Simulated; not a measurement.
All-electron atom: Am64+ in [Ar] 3d10 4s2 4p1.

Method: scalar-relativistic Kohn-Sham, AM05, spin-polarised, spherical densities, point nucleus; open shells are filled with parallel spins first (spin-orbit coupling, left out, can overturn this in heavy ions); computed with a radial shooting solver on a logarithmic mesh with Libxc functionals.

Energy parts (hartree):
| part | energy |
|---|---|
| total | -26787.7887 |
| kinetic | 32643.6331 |
| electron-nucleus | -63249.1852 |
| Hartree | 4144.7193 |
| exchange-correlation | -326.9559 |

Orbitals (lengths in bohr, moments of r in powers of bohr; r(90%) holds 90 % of the orbital's charge):
orbital  occ.  eigenvalue (hartree)      <r^2>  r(90%)  <1/r>
1s up       1             -4764.075  0.0002382  0.0241  130.6
1s down     1             -4764.013  0.0002382  0.0241  130.6
2s up       1             -1020.397   0.003532  0.0852  30.83
2s down     1             -1020.359   0.003532  0.0852  30.83
2p up       3             -863.7151   0.003214  0.0838  25.21
2p down     3             -863.6623   0.003214  0.0838  25.21
3s up       1             -362.1510    0.02193   0.203  11.53
3s down     1             -362.0984    0.02193   0.203  11.54
3p up       3             -318.4529    0.02352   0.212  9.977
3p down     3             -318.3918    0.02351   0.212  9.979
3d up       5             -284.3225    0.01931   0.198  9.223
3d down     5             -284.2664    0.01930   0.198  9.224
4s up       1             -179.0523    0.08371   0.385  5.673
4s down     1             -178.7112    0.08367   0.385  5.678
4p up       1             -162.5663    0.09219   0.406  5.087
4p down     0             -162.2180    0.09219   0.406  5.088
4d up       0             -148.9754    0.09005   0.407  4.747
4d down     0             -148.6471    0.09003   0.407  4.750
5s up       0             -106.4592     0.2308   0.629  3.372
5s down     0             -106.3176     0.2313   0.630  3.366

The highest occupied level is 4p up at -4423.7 eV. Spin moment in Bohr magnetons: 1. For comparison, the ionisation energy in NIST's Atomic Spectra Database is 4733 eV (theoretical). In exact Kohn-Sham theory the highest level is minus the ionisation energy; the functional's error, spin-orbit coupling or QED terms that a run lacks, the filling of open shells and the uncertainty of a tabulated value can all part the two. The density falls to 0.001 e/bohr^3 at r = 0.70 bohr. Summed over all electrons, <r^2> = 0.6644 bohr^2, which gives a Langevin (diamagnetic) susceptibility term of -0.526 x 10^-6 cm^3/mol.

The calculation behind this took 0.3 s of wall time on one thread of Arm Neoverse N1. The host was shared, so the time is rough.
